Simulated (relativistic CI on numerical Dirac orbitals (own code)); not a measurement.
Inner-shell lines of Fe XI

Computed by Dirac-Coulomb-Breit CI, KLI orbitals optimised for each configuration, model QED, unscaled Slater integrals (own radial code, finite nucleus).

Configurations in the expansion (outside the closed core 1s2 2p6): 2s²3s²3p⁴, 2s3s²3p⁵, 2s3s²3p⁴4p, 2s3s3p⁶, 2s3s3p⁵4p, 2s²3s3p⁵. Levels of other configurations are missing.

The table holds the strongest lines. The upper levels have an inner-shell vacancy. Auger decay, open to those above the ionisation limit, is not computed, and radiative decays to configurations outside the model are missing too. Absolute energies can be off by a few tenths of a per cent, and with unscaled integrals term splittings come out 10 to 25 % too wide, so close lines can change order. LS names give the leading component, which can be well under half, for lower levels too. Brackets number the levels in order of energy.

```tsv
E (eV)	Upper	Lower	A (s⁻¹)	gA (s⁻¹)
829.31	2s3s²3p⁵ ¹P°1 [13]	2s²3s²3p⁴ ¹S0 [5]	1.53e+12	4.59e+12
833.15	2s3s²3p⁵ ³P°1 [11]	2s²3s²3p⁴ ¹D2 [4]	1.22e+12	3.65e+12
835.67	2s3s²3p⁵ ¹P°1 [13]	2s²3s²3p⁴ ¹D2 [4]	7.23e+12	2.17e+13
835.81	2s3s²3p⁵ ³P°2 [10]	2s²3s²3p⁴ ³P1 [2]	1.29e+12	6.46e+12
836.46	2s3s²3p⁵ ³P°1 [11]	2s²3s²3p⁴ ³P0 [3]	1.54e+12	4.63e+12
836.74	2s3s²3p⁵ ³P°1 [11]	2s²3s²3p⁴ ³P1 [2]	1.00e+12	3.00e+12
837.38	2s3s²3p⁵ ³P°2 [10]	2s²3s²3p⁴ ³P2 [1]	3.60e+12	1.80e+13
838.02	2s3s²3p⁵ ³P°0 [12]	2s²3s²3p⁴ ³P1 [2]	4.92e+12	4.92e+12
838.31	2s3s²3p⁵ ³P°1 [11]	2s²3s²3p⁴ ³P2 [1]	2.23e+12	6.68e+12
839.58	2s3s3p⁶ ³S1 [14]	2s²3s3p⁵ ³P°2 [6]	4.12e+12	1.24e+13
993.10	2s3s3p⁵4p ³D3 [64]	2s²3s3p⁵ ³P°2 [6]	6.08e+11	4.26e+12
994.17	2s3s3p⁵4p ³P1 [69]	2s²3s3p⁵ ³P°2 [6]	9.21e+11	2.76e+12
995.26	2s3s²3p⁴4p ³D°2 [29]	2s²3s²3p⁴ ³P1 [2]	4.81e+11	2.40e+12
995.49	2s3s²3p⁴4p ³P°2 [23]	2s²3s²3p⁴ ³P2 [1]	1.10e+12	5.49e+12
995.75	2s3s²3p⁴4p ³D°3 [25]	2s²3s²3p⁴ ³P2 [1]	8.01e+11	5.61e+12
995.89	2s3s²3p⁴4p ¹F°3 [45]	2s²3s²3p⁴ ¹D2 [4]	1.08e+12	7.58e+12
996.49	2s3s²3p⁴4p ³D°2 [35]	2s²3s²3p⁴ ³P1 [2]	6.35e+11	3.17e+12
997.06	2s3s²3p⁴4p ¹P°1 [57]	2s²3s²3p⁴ ¹S0 [5]	1.36e+12	4.09e+12
997.59	2s3s²3p⁴4p ¹D°2 [49]	2s²3s²3p⁴ ¹D2 [4]	1.25e+12	6.27e+12
998.79	2s3s3p⁵4p ³D3 [75]	2s²3s3p⁵ ³P°2 [6]	3.59e+11	2.51e+12
```

Run time: the calculation behind this took 0.39 s (wall time) on one thread (processor not recorded).
